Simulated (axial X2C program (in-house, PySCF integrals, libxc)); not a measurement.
Which molecule has these constants?

All values come from calculations with an in-house relativistic program for diatomic molecules, spin-free (one-electron X2C) or two-component (2c: spin–orbit coupling with atomic mean-field Coulomb and Gaunt terms, which also bring small scalar terms), in Dyall basis sets with cores contracted in-house; open shells are unrestricted.

A two-component PBE0 calculation in a Dyall 3-zeta basis gave Re = 2.670 Å, ωe = 280.1 cm⁻¹, De = 2.49 eV, dipole magnitude 5.28 D, Ω = 0.

Which molecule is it?
A. AtCl
B. TsCl
C. BrCl
D. ICl

B. The others have BrCl 2.139 Å and 455.1 cm⁻¹ (Ω = 0); ICl 2.328 Å and 388.8 cm⁻¹ (Ω = 0); AtCl 2.477 Å and 320.2 cm⁻¹ (Ω = 0).

Each entry is the lowest single determinant of a limited PBE0 search at one distance. De goes to single-determinant-based atoms at the same level (for ions the charge split of lowest energy) and is withheld (n/a) where an atom does not fit its ground term or J level. Main or longest-lived isotopes. Some light 2c atoms are not at their ground J level, so De misses part of their lowering (0.04 eV or less). The functionals have no current term, which raises determinants with orbital currents.

Time and hardware: 4 timed runs behind this (inputs of 2 atoms) took 2.6 to 9.4 s of wall time each, on one thread of various Arm Neoverse and Intel Xeon processors. The hosts were shared with other jobs, which can slow a run.
